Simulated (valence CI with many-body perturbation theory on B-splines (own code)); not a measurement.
# Energy levels of Ts CXIII

Computed by configuration interaction combined with many-body perturbation theory (CI+MBPT): three valence electrons over a frozen Dirac-Fock core [He], a basis of 11 s, 11 p, 9 d, 7 f, 5 g, 2 h, 1 i functions for each j, with the one-electron correlation potential Σ1, the two-electron term Σ2, the three-electron term Σ3, Breit, model QED; selected CI, second order for the rest (own B-spline code, finite nucleus).

The last digits are not significant, and no measured levels were compared; by estimate large intervals hold to a few tenths of a per cent, small ones and those within an open d or f shell to about a per cent. The start configuration was taken from a lighter ion of the sequence.

Levels 46 to 90 of 99, with energies above the lowest level, (2s^2 2p1/2) J=1/2. "Leading %" is the weight of the configuration and term that name the level; weights of strongly mixed levels are sums over their largest components and can fall short. In the jj column 3d3/2^4 stands for four electrons in 3d with j = 3/2. Lifetimes count E1, E2, E3, M1 and M2 decay at the calculated energies, and are blank where another channel may lead or the interval is too uncertain; long ones can be off by a factor of two.

| No. | Configuration | Term | J | E (× 10³ cm⁻¹) | Leading % | Lifetime | Leading jj |
| --- | --- | --- | --- | --- | --- | --- | --- |
| 46 | 2s 2p 4s | 4P° | 1/2 | 383550 | 83 | 500 as | 2s 2p1/2 4s (100 %) |
| 47 | 2s 2p 4p | 4D | 1/2 | 383780 | 71 | 480 as | 2s 2p1/2 4p1/2 (100 %) |
| 48 | 2s 2p 4s | 4P° | 3/2 | 383790 | 56 | 480 as | 2s 2p1/2 4s (100 %) |
| 49 | 2s 2p 4s | 2P° | 1/2 | 383980 | 94 | 520 as | 2s 2p1/2 4s (100 %) |
| 50 | 2s 2p 4p | 4D | 3/2 | 384030 | 38 | 320 as | 2s 2p1/2 4p1/2 (100 %) |
| 51 | 2s 2p 4p | 4P | 1/2 | 384330 | 43 | 436 as | 2s 2p1/2 4p1/2 (100 %) |
| 52 | 2p2 4s | 4P | 1/2 | 387440 | 43 | 531 as | 2p1/2^2 4s (96 %) |
| 53 | 2p2 4p | 2P° | 1/2 | 387630 | 48 | 249 as | 2p1/2^2 4p1/2 (96 %) |
| 54 | 2s2 4p | 2P° | 3/2 | 396890 | 96 | 3.12 fs | 2s^2 4p3/2 (96 %) |
| 55 | 2s2 4d | 2D | 3/2 | 397180 | 96 | 167 as | 2s^2 4d3/2 (96 %) |
| 56 | 2s 2p 4p | 4P | 3/2 | 398320 | 32 | 1.78 fs | 2s 2p1/2 4p3/2 (100 %) |
| 57 | 2s 2p 4d | 4F° | 3/2 | 398570 | 56 | 342 as | 2s 2p1/2 4d3/2 (100 %) |
| 58 | 2s 2p 4p | 2D | 5/2 | 398590 | 44 | 3.54 fs | 2s 2p1/2 4p3/2 (100 %) |
| 59 | 2s 2p 4p | 2D | 3/2 | 398600 | 40 | 1.06 fs | 2s 2p1/2 4p3/2 (100 %) |
| 60 | 2s 2p 4p | 2P | 1/2 | 398610 | 45 | 740 as | 2s 2p1/2 4p3/2 (100 %) |
| 61 | 2s 2p 4d | 2F° | 5/2 | 398810 | 40 | 703 as | 2s 2p1/2 4d3/2 (100 %) |
| 62 | 2s 2p 4d | 2D° | 3/2 | 398880 | 29 | 166 as | 2s 2p1/2 4d3/2 (100 %) |
| 63 | 2s 2p 4d | 4D° | 1/2 | 398910 | 51 | 134 as | 2s 2p1/2 4d3/2 (100 %) |
| 64 | 2s2 4d | 2D | 5/2 | 400090 | 96 | 218 as | 2s^2 4d5/2 (96 %) |
| 65 | 2s2 4f | 2F° | 5/2 | 400190 | 96 | 391 as | 2s^2 4f5/2 (96 %) |
| 66 | 2s 2p 4d | 4D° | 5/2 | 401480 | 29 | 217 as | 2s 2p1/2 4d5/2 (100 %) |
| 67 | 2s2 4f | 2F° | 7/2 | 401510 | 96 | 425 as | 2s^2 4f7/2 (96 %) |
| 68 | 2s 2p 4f | 4G | 5/2 | 401560 | 41 | 395 as | 2s 2p1/2 4f5/2 (100 %) |
| 69 | 2s 2p 4d | 2F° | 7/2 | 401730 | 44 | 219 as | 2s 2p1/2 4d5/2 (100 %) |
| 70 | 2s 2p 4d | 2F° | 5/2 | 401780 | 37 | 216 as | 2s 2p1/2 4d5/2 (100 %) |
| 71 | 2s 2p 4d | 2P° | 3/2 | 401790 | 38 | 220 as | 2s 2p1/2 4d5/2 (96 %) |
| 72 | 2s 2p 4f | 2G | 7/2 | 401820 | 42 | 402 as | 2s 2p1/2 4f5/2 (100 %) |
| 73 | 2s 2p 4f | 4G | 5/2 | 401850 | 32 | 393 as | 2s 2p1/2 4f5/2 (100 %) |
| 74 | 2s 2p 4f | 4F | 3/2 | 401860 | 45 | 387 as | 2s 2p1/2 4f5/2 (100 %) |
| 75 | 2p2 4p | 2P° | 3/2 | 402180 | 36 | 896 as | 2p1/2^2 4p3/2 (92 %) |
| 76 | 2p2 4d | 2D | 3/2 | 402380 | 44 | 627 as | 2p1/2^2 4d3/2 (96 %) |
| 77 | 2s 2p 4f | 4D | 7/2 | 402880 | 26 | 424 as | 2s 2p1/2 4f7/2 (100 %) |
| 78 | 2s 2p 4f | 2G | 9/2 | 403140 | 44 | 425 as | 2s 2p1/2 4f7/2 (100 %) |
| 79 | 2s 2p 4f | 2F | 7/2 | 403160 | 32 | 424 as | 2s 2p1/2 4f7/2 (100 %) |
| 80 | 2s 2p 4f | 2D | 5/2 | 403170 | 42 | 423 as | 2s 2p1/2 4f7/2 (100 %) |
| 81 | 2p2 4d | 2D | 5/2 | 405300 | 39 | 216 as | 2p1/2^2 4d5/2 (96 %) |
| 82 | 2p2 4f | 2F° | 5/2 | 405340 | 43 | 400 as | 2p1/2^2 4f5/2 (96 %) |
| 83 | 2p2 4f | 2F° | 7/2 | 406660 | 39 | 424 as | 2p1/2^2 4f7/2 (96 %) |
| 84 | 2s 2p 3s | 4P° | 5/2 | 408590 | 100 | 453 as | 2s 2p3/2 3s (100 %) |
| 85 | 2s 2p 3s | 2P° | 3/2 | 409130 | 72 | 243 as | 2s 2p3/2 3s (100 %) |
| 86 | 2s 2p 3p | 2D | 5/2 | 409640 | 44 | 197 as | 2s 2p3/2 3p1/2 (98 %) |
| 87 | 2s 2p 3p | 4P | 3/2 | 409750 | 44 | 467 as | 2s 2p3/2 3p1/2 (99 %) |
| 88 | 2s 2p 3s | 2P° | 1/2 | 410230 | 89 | 155 as | 2s 2p3/2 3s (100 %) |
| 89 | 2s 2p 3s | 2P° | 3/2 | 410440 | 83 | 256 as | 2s 2p3/2 3s (98 %) |
| 90 | 2s 2p 3p | 2P | 1/2 | 411090 | 42 | 140 as | 2s 2p3/2 3p1/2 (88 %) |

The run behind this took 2.1 min (wall time) on one thread of Arm Neoverse V1. The host was shared, so the time is rough.
